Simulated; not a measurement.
Harmonic frequencies (cm⁻¹) at PBE0-D4/def2-TZVP from the program: 249, 299, 356, 513, 538, 613, 674, 810, 918, 2007, 3975, 3977.

Each molecule was computed in one conformer, which needn't be the lowest.

Task: Which molecule is it?
A. `[NH2][Al]([F])[F]`
B. `[F][Al]([F])[SeH]`
C. `[AlH2][SeH]`
D. `[OH][AlH][OH]`

Result: D.

Wall times of runs on species here: PBE0-D4/def2-TZVP vibrational analysis (4 runs), 11 s to 2.1 min each. They ran on 2 to 4 threads of Arm Neoverse V1 or Intel Xeon 6975P-C (where recorded). Some shared hosts; development build.
